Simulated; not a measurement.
Reaction: CaCl2 (SMILES [Cl][Ca][Cl]) → CaCl2+ (parent SMILES [Cl][Ca][Cl], doublet) + e-
Each species at its own B3LYP-D3(BJ)/def2-TZVP minimum. The cation's is bent with two equal Ca-Cl bonds (C2v), a shape that B3LYP can favour by spreading the hole too evenly over both Cl. The values hold for this structure; one with the hole on a single Cl, or with a Cl-Cl bond, may lie lower.

Property: adiabatic ionisation energy (electronic), in eV. UHF or UKS for unpaired electrons; spin-orbit terms are left out. Cores are frozen in correlated methods (noble-gas shells, and filled d and f shells in the p block). No relativity. CBS(X,Y): correlation extrapolated as X^-3, Hartree-Fock from the larger set. A bracket is a step between two methods taken in the basis named. Double hybrids freeze cores in their MP2 part. The spin of CaCl2+ (parent SMILES [Cl][Ca][Cl], doublet) was assumed, and the state is the lowest solution found for it.

CCSD(T)/CBS(def2-TZVPP,def2-QZVPP) + [CCSDT(Q) - CCSD(T)]/def2-TZVPP gives 10.96 eV.

Q: What does PBE/def2-TZVPD give here, and how do the other levels compare?

A: PBE gives 9.82 eV, 1.14 eV below it. Differences of the others: r2SCAN/def2-TZVPD -0.95; B3LYP/def2-TZVPD -0.78; PBE0/def2-TZVPD -0.69; B2PLYP/def2-TZVPD -0.53; CCSD(T)/CBS(def2-TZVPP,def2-QZVPP) 0.01 eV.
